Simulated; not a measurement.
Species: Fr66+. Configuration: [Ar] 3d3 (the NIST ground configuration). Calculated with a radial shooting solver on a logarithmic mesh with Libxc functionals: non-relativistic Kohn-Sham, LB94 model potential, spin-polarised, spherical densities, point nucleus; open shells are filled with parallel spins first (spin-orbit coupling, left out, can overturn this in heavy ions); relativity is left out, which matters for an element this heavy.

Normalised radial functions P(r) = r R(r), r in bohr:

r,4s up
0.0009274,0.1468
0.001319,0.2015
0.00189,0.2743
0.002688,0.3622
0.003821,0.4623
0.005477,0.5617
0.007788,0.6228
0.01107,0.5913
0.01587,0.3855
0.02257,-0.0383
0.03209,-0.6085
0.046,-1.0004
0.06541,-0.6597
0.093,0.5265
0.1333,1.4157
0.1895,0.2977
0.2695,-1.8077
0.3863,-1.8625
0.5493,-0.5511
0.781,-0.0414

4s up (empty): eigenvalue -4313.4 eV, 3 radial nodes at r = 0.0220, 0.0810, 0.199 bohr, <r> = 0.319 bohr, 90 % of the charge inside 0.448 bohr.

The run behind this needed 0.2 s of wall time on one thread (processor not recorded).
